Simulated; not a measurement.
**Relative stability**

The two ends of one reaction step of CH5GaO2, closed shell (PBE0-D4/def2-TZVP).

A:

Ga1  (-0.457, -0.505, -0.444)
O2  (0.633, -1.031, 1.441)
O3  (-0.714, -2.161, -0.436)
H4  (0.275, -1.875, 1.033)
C5  (-0.350, 1.396, -0.737)
H6  (1.589, -1.113, 1.505)
H7  (-0.958, 1.689, -1.593)
H8  (0.686, 1.683, -0.921)
H9  (-0.705, 1.917, 0.153)
(Å)

B:

```
atom    x (Å)    y (Å)    z (Å)
 Ga1   0.0076  -0.4783   0.1343
  O2   1.1227  -0.9038   1.4714
  O3  -0.8743  -1.9128  -0.4500
  H4  -0.6357  -2.7106   0.0279
  C5  -0.2714   1.2857  -0.6414
  H6   1.6266  -0.1701   1.8273
  H7  -0.9708   1.2202  -1.4747
  H8   0.6721   1.6999  -1.0012
  H9  -0.6769   1.9696   0.1066
```

Program: an electronic-structure code. Basis: def2-TZVPP. Cores are frozen in the correlated methods. Filled d shells of the heavier atoms are correlated. The def2 sets are not built for correlating such inner shells, so the correlated values are less sure here. B3LYP uses VWN-RPA correlation.

(1) Which structure is lower at CCSD(T), and by how much? (To be estimated.)

No T1 diagnostic of these runs exceeds 0.019.

## Answers

(1) The calculation gives: B, by 2.005 eV (electronic energy, against the other). By their contacts, A is CH₅GaO₂ ([CH3][Ga]([O])[OH2]) and B is CH₅GaO₂ ([CH3][Ga]([OH])[OH]).

All methods give the same order:

| method | E(B) − E(A) (eV) |
| --- | --- |
| SPW92 | -1.656 |
| PBE-D4 | -1.669 |
| BLYP-D4 | -1.666 |
| r2SCAN-D4 | -1.889 |
| B97M-V | -1.913 |
| PBE0-D4 | -1.965 |
| B3LYP-D4 | -1.909 |
| r2SCAN0-D4 | -2.098 |
| BHLYP-D4 | -2.226 |
| CAM-B3LYP-D4 | -2.026 |
| wB97X-V | -2.072 |
| wB97M-V | -2.014 |
| B2PLYP | -1.895 |
| PBE-QIDH | -2.067 |
| RPA on PBE | -1.911 |
| HF | -2.643 |
| MP2 | -1.915 |
| CCSD | -2.147 |
| CCSD(T) | -2.005 |

Labels in which every atom is bracketed show which atoms are joined, not bond orders.

For scale, one of the runs: CCSD(T)/def2-TZVPP, 211 basis functions (an equivalent command: `dft run in.yaml --threads 4`). Time: 100 s of wall clock on 4 CPU threads; the host was shared. Peak host memory: 3.1 GiB.
